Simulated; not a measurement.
All-electron atom: Ds in [Rn] 5f14 6d9.5 7s0.5 (fractional occupations, a model configuration).

All-electron calculation, scalar-relativistic Kohn-Sham, SCAN, spin-unpolarised, spherical densities, finite nucleus; meta-GGA in the generalised Kohn-Sham scheme; Fermi nuclear charge, rms radius 6.05 fm (estimated from 0.836 A^(1/3) + 0.57 fm). Program: a radial shooting solver on a logarithmic mesh with Libxc functionals.

Energy parts (eV):
total: -1215830.69
kinetic: 1584253.18
electron-nucleus: -3218270.23
Hartree: 436154.63
exchange-correlation: -17968.27

Orbitals (lengths in bohr, moments of r in powers of bohr; r(max) is where P^2 peaks):
orbital  occ.  eigenvalue (eV)    r(max)       <r^4>
1s          2        -183093.4  0.005533   6.992e-08
2s          2        -36978.89   0.03553   8.608e-06
2p          6        -28141.52   0.03263  0.00001010
3s          2        -9872.326    0.1025   0.0003054
3p          6        -7502.743    0.1104   0.0004420
3d         10        -6002.475   0.09155   0.0003559
4s          2        -2793.226    0.2274    0.005725
4p          6        -2024.802    0.2528    0.009102
4d         10        -1451.076    0.2556     0.01112
4f         14        -911.5042    0.2162     0.01029
5s          2        -705.3004    0.4549     0.08489
5p          6        -452.4570    0.5190      0.1516
5d         10        -245.1180    0.5708      0.2644
5f         14         -55.2614    0.6380      0.7518
6s          2        -116.4368    0.9140       1.612
6p          6         -51.9549     1.111       4.375
6d        9.5          -5.4603     1.500       41.03
7s        0.5          -8.1328     2.221       98.89

The highest occupied level is 6d at -5.460 eV. Summed over all electrons, <r^2> = 78.55 bohr^2, which gives a Langevin (diamagnetic) susceptibility term of -62.2 x 10^-6 cm^3/mol.

The run behind this took 0.19 s (wall time) on one thread (processor not recorded).
